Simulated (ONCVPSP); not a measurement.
## zirconium: ONCV pseudisation with LDA (Perdew-Zunger), fully relativistic reference atom.

```json
{
 "Element": "Zr",
 "Generator": "ONCVPSP 4.0.1",
 "Type": "optimised norm-conserving Vanderbilt (ONCV)",
 "Functional": "LDA (Perdew-Zunger)",
 "Relativity": "fully relativistic",
 "Frozen core": "[Ar] 3d10 4s2",
 "Valence charge": "10",
 "Reference configuration": "4p6 4d2 5s1 5p1",
 "Partial waves": "5s: rc 2.10 bohr, ncon 4, nbas 7, qcut 3.4 1/bohr, local; 4p+5p: rc 2.10 bohr, ncon 5, nbas 10, qcut 8.4 1/bohr, 3 projectors, debl 1.5 Ha; 4d: rc 3.10 bohr, ncon 4, nbas 9, qcut 6.1 1/bohr, 2 projectors, debl 2.8 Ha",
 "Local potential": "the s channel",
 "Core correction": "polynomial model core, fcfact 0.15"
}
```

Open shells are filled in proportion to 2j + 1.

All-electron outer shells of the reference configuration (LDA (Perdew-Zunger), scalar-relativistic, ld1.x):

```json
{"shell": "3d", "level (eV)": "-176.19", "outermost node (bohr)": "–", "outermost maximum (bohr)": "0.35"}
{"shell": "4s", "level (eV)": "-55.75", "outermost node (bohr)": "0.55", "outermost maximum (bohr)": "1.08"}
{"shell": "4p", "level (eV)": "-33.73", "outermost node (bohr)": "0.56", "outermost maximum (bohr)": "1.17"}
{"shell": "5s", "level (eV)": "-5.34", "outermost node (bohr)": "1.46", "outermost maximum (bohr)": "3.08"}
{"shell": "4d", "level (eV)": "-4.80", "outermost node (bohr)": "0.58", "outermost maximum (bohr)": "1.61"}
{"shell": "5p", "level (eV)": "-2.14", "outermost node (bohr)": "1.69", "outermost maximum (bohr)": "4.00"}
```

Problem. Does the generator finish with these settings?

Solution. No. ONCVPSP 4.0.1 stopped with "optimize: ERROR ps0norm > uunorm, code will stop": the continuity conditions at rc already need more norm inside rc than the all-electron wave has, so norm conservation cannot be met. It happened in the s channel.

The ONCVPSP run behind this lasted 0.32 s of wall time on one thread (processor not recorded).
